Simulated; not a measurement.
All-electron atom: Pu3+ in [Rn] 5f5 (the NIST ground configuration). Method: scalar-relativistic Kohn-Sham, PBE, spin-polarised, spherical densities, finite nucleus; open shells are filled with parallel spins first (spin-orbit coupling, left out, can overturn this in heavy ions); Fermi nuclear charge, rms radius 5.8948 fm; computed with a radial shooting solver on a logarithmic mesh with Libxc functionals.

X-ray form factor f0, the Fourier transform of the density (f0(0) = 91):

sin(theta)/lambda (1/angstrom),f0 (electrons)
0.05,90.074
0.1,87.477
0.15,83.680
0.2,79.254
0.25,74.698
0.3,70.342
0.4,62.738
0.5,56.535
0.6,51.315
0.8,42.846
1,36.376
1.25,30.154
1.5,25.185
2,18.207

Cost: the run behind this needed 0.35 s of wall time on one thread (processor not recorded).
